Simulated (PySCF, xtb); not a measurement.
imidazole (C3H4N2), SMILES c1[nH]cnc1.

Harmonic wavenumbers (cm⁻¹) from GFN2-xTB in xtb 6.7.1 at its own minimum, in rising order: 573, 622, 651, 762, 801, 838, 874, 888, 1061, 1074, 1111, 1168, 1216, 1345, 1381, 1450, 1527, 3170, 3172, 3186, 3467.

### Question
What does PBE0-D3(BJ)/def2-SVP run with PySCF 2.14.0 give at its own minimum? (Estimate from the structure and the level; the computed values follow.)

### Answer
579, 658, 694, 748, 831, 893, 911, 950, 1085, 1108, 1153, 1220, 1285, 1416, 1476, 1541, 1592, 3263, 3266, 3301, 3693. Paired by order, the mean absolute difference is 64 cm⁻¹ and the zero-point energies are 43.4 and 45.3 kcal/mol.
